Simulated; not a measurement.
`C[O][Sn]([NH]C(C)C)([O]C)[O]C`, relaxed with RKS PBE0-D4/def2-TZVP from a PBE-D4/def2-SVP geometry. The force threshold is 0.005 eV/Å; the program also tests the step.

Total charge 0; spin multiplicity 1. Sn: def2 effective core potential.

Start:

```xyz
28

C     2.996   -1.358   -1.273
O     2.844   -0.074   -0.684
Sn    1.020    0.432   -0.035
N     0.092   -1.165    0.872
C    -1.337   -1.385    0.572
C    -1.771   -2.688    1.253
C    -2.250   -0.209    0.950
O     1.432    2.070    1.062
C     0.360    2.941    1.379
O    -0.184    0.878   -1.590
C     0.324    1.704   -2.627
H     2.652   -1.384   -2.335
H     4.079   -1.612   -1.266
H     2.456   -2.164   -0.723
H     0.242   -1.117    1.892
H    -1.408   -1.526   -0.529
H    -1.107   -3.525    0.958
H    -2.814   -2.951    0.986
H    -1.724   -2.587    2.360
H    -1.974    0.696    0.369
H    -2.169    0.021    2.034
H    -3.315   -0.430    0.728
H    -0.437    2.461    1.997
H    -0.136    3.377    0.479
H     0.775    3.784    1.973
H     0.386    2.778   -2.330
H    -0.369    1.636   -3.494
H     1.336    1.395   -2.979
```

```
step  energy (eV)  largest force (eV/Å)  largest move (Å)
   1  -19952.4100                 0.876             0.000
   2  -19952.6294                 0.252             0.086
   3  -19952.6460                 0.070             0.045
   4  -19952.6476                 0.059             0.021
   5  -19952.6489                 0.019             0.047
   6  -19952.6493                 0.019             0.031
   7  -19952.6497                 0.032             0.040
   8  -19952.6499                 0.025             0.021
   9  -19952.6500                 0.013             0.012
  10  -19952.6500                 0.003             0.007
  11  -19952.6500                 0.005             0.008
  12  -19952.6500                 0.004             0.007
```

End:

```xyz
28

C     2.971   -1.362   -1.242
O     2.790   -0.097   -0.646
Sn    1.012    0.435   -0.065
N     0.059   -1.041    0.893
C    -1.343   -1.321    0.575
C    -1.725   -2.653    1.198
C    -2.298   -0.215    1.001
O     1.407    2.061    0.939
C     0.349    2.888    1.361
O    -0.112    0.841   -1.614
C     0.375    1.676   -2.640
H     2.567   -1.397   -2.262
H     4.046   -1.556   -1.298
H     2.509   -2.172   -0.664
H     0.210   -1.019    1.894
H    -1.404   -1.419   -0.514
H    -1.050   -3.443    0.866
H    -2.748   -2.931    0.933
H    -1.670   -2.595    2.291
H    -2.055    0.724    0.496
H    -2.240   -0.053    2.082
H    -3.333   -0.466    0.753
H    -0.317    2.387    2.077
H    -0.264    3.249    0.525
H     0.782    3.759    1.861
H     0.513    2.710   -2.300
H    -0.360    1.682   -3.450
H     1.330    1.325   -3.050
```

It took 19 s on 11 threads of an AMD EPYC 7R13 on a shared host and a whole NVIDIA H100 80 GB, with 1.2 GiB of host memory at the peak.
